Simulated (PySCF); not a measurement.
An unknown gives this computed stick spectrum. Theory: TDDFT CAM-B3LYP/def2-SVPD, vertical, gas phase, core orbitals frozen in the response (PySCF 2.14.0, density-fitted response routines). Geometries: PBE0-D3(BJ)/def2-SVP, one conformer each. Relativistic effects are left out although some hold elements past zinc.

| state | E (eV) | f |
| --- | --- | --- |
| S1 | 6.12 | 0.0072 |
| S2 | 6.17 | 0.020 |
| S3 | 6.34 | 0.0049 |
| S4 | 6.40 | 0.020 |
| S5 | 6.59 | 0.0087 |
| S6 | 6.61 | 0.022 |
| S7 | 6.87 | 0.0022 |
| S8 | 6.96 | 0.0060 |
| S9 | 7.06 | 0.033 |
| S10 | 7.25 | 0.085 |

Problem. Which candidate is it?
A. `O=c1cccco1`
B. `C#CC1=CC=[C]([GaH2])O1`
C. `CC#[N+][GaH2-][O]C(C)C`

Solution. C. Its S1, at 6.12 eV, is the highest among the candidates; the nearest of the others has S1 at 4.61 eV. S1 is HOMO→LUMO+1 (50%), HOMO-1→LUMO+1 (38%). Löwdin shares by element: HOMO oxygen 48%, gallium 12%, hydrogen 10% or more, carbon 10% or more (atoms not listed hold the other 19%); LUMO carbon 53% or more, hydrogen 20% or more (atoms not listed hold the other 26%). At the same level the other candidates give, for their lowest levels:
- `O=c1cccco1`: 4.61 eV (f 0.138); 5.11 eV (f 0.000); 6.35 eV (f 0.127); 6.56 eV (f 0.001); 6.58 eV (f 0.003); T1 2.89 eV; HOMO -8.35, LUMO -0.83 eV
- `C#Cc1cc[c]([GaH2])o1`: 3.82 eV (f 0.000); 5.02 eV (f 0.472); 5.40 eV (f 0.000); 5.50 eV (f 0.000); 5.56 eV (f 0.010); HOMO -7.54, LUMO -1.06 eV

Shape of the structure used: `[CH3:1][C:2]#[N+:3][GaH2-:4][O:5][CH:6]([CH3:7])[CH3:8]`: N3–Ga4–O5–C6 93°, Ga4–O5–C6–C7 66°.
Triplets come from the Tamm–Dancoff approximation.

Run times: 3 timed runs behind this (TDDFT CAM-B3LYP/def2-SVPD; inputs of 11 to 20 atoms) needed 70 s to 23 min of wall time each, on one thread of Arm Neoverse N1 (where recorded). Some hosts were shared with other jobs.
